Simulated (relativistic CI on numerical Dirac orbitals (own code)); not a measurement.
Calculated levels, Cn⁵⁰⁺

Computed by Dirac-Coulomb-Breit CI, KLI orbitals optimised for each configuration, model QED (radiative potential, 1s self-energy scaled to tabulated hydrogen-like ionisation energies up to Z = 110 and extrapolated), unscaled Slater integrals (own radial code, finite nucleus).

CI space (outside the closed core [Kr] 4d10): 4f14 5s2, 4f14 5s 5p, 4f14 5s 5d, 4f14 5s 5f, 4f14 5s 5g, 4f14 5p 5d, 4f13 5s2 5p, 4f14 5p2, 4f13 5p3, 4f14 5d2, 4f13 5p 5d2, 4f14 5f2, 4f13 5p 5f2, 4f14 5p 5f, 4f13 5p2 5f. Double excitations out of closed p, d and f shells are left out; levels of such configurations are missing from the list, as are those of other unlisted configurations, and high levels can miss mixing partners.

```csv
No.,Configuration,Term,J,E (eV),%,Next component (%),Landé g
1,4f14 5s2,1S,0,0.00,100,,
2,4f14 5s 5p,3P°,0,101.69,100,,
3,4f14 5s 5p,3P°,1,109.77,70,30 1P°,1.341
4,4f14 5p2,3P,0,228.97,68,32 1S,
5,4f14 5s 5p,3P°,2,380.24,100,,1.495
6,4f14 5s 5p,1P°,1,394.20,70,30 3P°,1.146
7,4f13 5s2 5p,3D,3,489.56,56,29 3F,1.196
8,4f13 5s2 5p,3G,4,490.23,42,33 1G,1.073
9,4f14 5p2,3P,1,499.66,100,,1.496
10,4f14 5p2,1D,2,501.28,65,33 3P,1.159
11,4f13 5s2 5p,3G,3,526.89,74,18 1F,0.814
12,4f13 5s2 5p,3F,2,528.90,43,33 1D,0.882
13,4f14 5s 5d,3D,1,556.43,100,,0.494
14,4f14 5s 5d,3D,2,560.38,70,29 1D,1.113
15,4f14 5s 5d,3D,3,603.50,100,,1.328
16,4f14 5s 5d,1D,2,610.19,68,30 3D,1.051
17,4f14 5p 5d,3F°,2,664.47,75,20 1D°,0.757
18,4f14 5p 5d,3D°,1,679.34,51,31 1P°,0.825
19,4f14 5p 5d,3P°,2,719.61,48,35 3D°,1.283
20,4f14 5p 5d,3F°,3,720.19,48,29 1F°,1.106
21,4f13 5s2 5p,3G,5,768.26,100,,1.192
22,4f13 5s2 5p,1D,2,769.09,55,42 3D,1.048
23,4f13 5s2 5p,1F,3,770.80,43,40 3D,1.133
24,4f13 5s2 5p,3F,4,772.73,71,24 1G,1.173
25,4f14 5p2,3P,2,778.64,65,34 1D,1.322
26,4f14 5p2,1S,0,786.43,68,32 3P,
27,4f13 5s2 5p,3D,1,804.03,100,,0.486
28,4f13 5s2 5p,3G,4,806.69,53,42 1G,1.028
29,4f13 5s2 5p,3F,2,808.25,53,35 3D,0.871
30,4f13 5s2 5p,3F,3,809.85,49,25 1F,0.987
31,4f14 5s 5f,3F°,2,812.89,100,,0.663
32,4f14 5s 5f,3F°,3,813.80,71,28 1F°,1.054
33,4f14 5s 5f,3F°,4,825.63,100,,1.246
34,4f14 5s 5f,1F°,3,829.85,70,29 3F°,1.022
35,4f14 5p 5f,3G,3,922.42,73,19 1F,0.819
36,4f14 5p 5f,3F,2,928.75,46,32 1D,0.880
37,4f14 5p 5f,3G,4,939.05,42,31 1G,1.079
38,4f14 5p 5f,3D,3,939.15,53,30 3F,1.197
39,4f14 5p 5d,3D°,2,947.56,51,25 1D°,1.041
40,4f14 5p 5d,3P°,0,950.13,100,,
41,4f14 5p 5d,3P°,1,951.70,59,37 3D°,1.103
42,4f14 5p 5d,3F°,3,952.61,50,33 1F°,1.088
43,4f14 5p 5d,3F°,4,987.65,100,,1.245
44,4f14 5p 5d,3P°,2,993.65,45,41 1D°,1.231
45,4f13 5p3,3G,5,1002.19,53,23 5F,1.195
```

Energies count from the lowest computed level; ° marks odd parity.

The mean weight of the leading LS term, summed over parents, in these 45 levels is 69 %, and that of the leading jj configuration (from the same eigenvectors) 99 %, so jj coupling describes them better and the LS labels are nominal.

At this charge energies of transitions that change n are usually good to better than 1 %, and those within a shell (Δn = 0) to a few per cent.

LS names give the leading component of a level, which can be under half, so a name can repeat, a term be missing and a line seem to break the LS rules.

The run behind this took 1.9 s (wall time) on one thread of Arm Neoverse V2. The host was shared with other jobs, which can slow a run.
